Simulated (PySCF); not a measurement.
**Unknown compound**

Molecular formula: C$_{5}$H$_{9}$NOSi. Simulated spectra:

¹H NMR (500 MHz, computed): δ 7.53 (s, 1H), 6.72 (m, 1H), 6.68 (m, 1H), 4.18 (s, 3H), 2.24 (s, 3H).

¹³C{¹H} NMR (computed): δ 180.6 (C), 158.5 (CH), 155.2 (CH2), 150.1 (C), 28.2 (CH3).

[PySCF 2.14.0 with density-fitted response routines: GFN2-xTB structure; shielding tensors at PBE0/pcSseg-1 (GIAO); relativity neglected; one conformer; no solvent model; one averaged value for each set of equivalent atoms]

Referencing at the same level of theory: ¹H, ¹³C against TMS.

Question: Choose the structure that fits.
A. CO[C@@H]1C[C@@]1([SiH3])C#N
B. C[SiH2]c1ccc(N)o1
C. C=C([SiH3])/C=N\C(C)=O
D. C=C1[SiH2][C@@H]1NC(C)=O
E. CO[C@@H]1[C@@H]([SiH3])[C@@H]1C#N
F. N#CCO[SiH]1CCC1

Answer: C. 

1. Rings plus π bonds: 3 (no ring in the answer).
2. 5 carbon signals for 5 carbons: no two carbons are equivalent.
3. Carbon types of the structure: 2 × C, 1 × CH, 1 × CH2, 1 × CH3, leaving 3 H on heteroatoms.
4. δC 180.6: amide carbonyl carbon; lone-pair donation from the attached heteroatom keeps it upfield of a ketone carbonyl.
5. δC 158.5: C=N carbon.
6. δC 155.2: terminal =CH2 carbon; as expected for a trigonal carbon in a double bond.
7. δC 150.1: fully substituted alkene carbon; an sp2 carbon of a C=C bond.
8. δH 2.24: hydrogen on a methyl carbon α to a carbonyl; α to C=O.

The others: C=C1[SiH2][C@@H]1NC(C)=O would give 6 signals for carbon-bound and other non-exchanging H, not 5; CO[C@@H]1[C@@H]([SiH3])[C@@H]1C#N has carbons computed at 124.3, 66.6, 60.1, 12.5, 8.1, with a different DEPT pattern; C[SiH2]c1ccc(N)o1 would give 4 signals for carbon-bound and other non-exchanging H, not 5; N#CCO[SiH]1CCC1 would give 4 carbon signals, not 5; CO[C@@H]1C[C@@]1([SiH3])C#N has carbons computed at 126.6, 69.3, 61.2, 21.3, -2.0.

Shifts are as computed. Against solution values, carbons near 30 ppm lie about +3 ppm off and those near 130 ppm about +5 ppm. Of 1211 compounds with measured shifts, 218 miss one by over three times the rms of a fit or turn the order of signals round; such compounds aren't used in these exercises. Multiplicities follow the n + 1 count of equivalent neighbours, as no J values were calculated; m marks all less simple cases, F and P coupling included.

Cost: 6 timed runs behind this (PBE0/pcSseg-1 NMR shielding; inputs of 17 atoms) took 36 to 75 s of wall time each (median 55 s), on one thread of various AMD EPYC, Arm Neoverse and Intel Xeon processors. The hosts were shared with other jobs.
